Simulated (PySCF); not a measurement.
Si(SH)4 (H₄S₄Si), SMILES S[Si](S)(S)S. Heavy atoms are numbered as in [SH:1][Si:2]([SH:3])([SH:4])[SH:5]. Hydrogens are named by the atom that carries them.

The structure is a stationary point at r2SCAN-D4/def2-SVP. The values are those of a single conformer.

Calculation: PBE/def2-TZVP (PySCF).

ESP charges are fitted to the potential on shells at 1.4 to 2.0 van der Waals radii. Atomic charges (e), one atom of each kind:

```json
[
 {"atom": "S1 (SH)", "ESP fit": "-0.22", "Mulliken": "-0.27", "IAO": "-0.30", "Löwdin": "0.16", "meta-Löwdin": "-0.28"},
 {"atom": "Si2", "ESP fit": "-0.06", "Mulliken": "0.41", "IAO": "0.71", "Löwdin": "-0.88", "meta-Löwdin": "0.64"},
 {"atom": "H on S1", "ESP fit": "0.23", "Mulliken": "0.17", "IAO": "0.12", "Löwdin": "0.06", "meta-Löwdin": "0.12"}
]
```

Computed Mayer and Wiberg (Löwdin basis) orders of the bonds:
```json
[
 {"bond": "S1–Si2", "Mayer": "1.16", "Wiberg": "1.65"},
 {"bond": "Si2–S3", "Mayer": "1.16", "Wiberg": "1.65"},
 {"bond": "Si2–S4", "Mayer": "1.16", "Wiberg": "1.65"},
 {"bond": "Si2–S5", "Mayer": "1.16", "Wiberg": "1.65"}
]
```
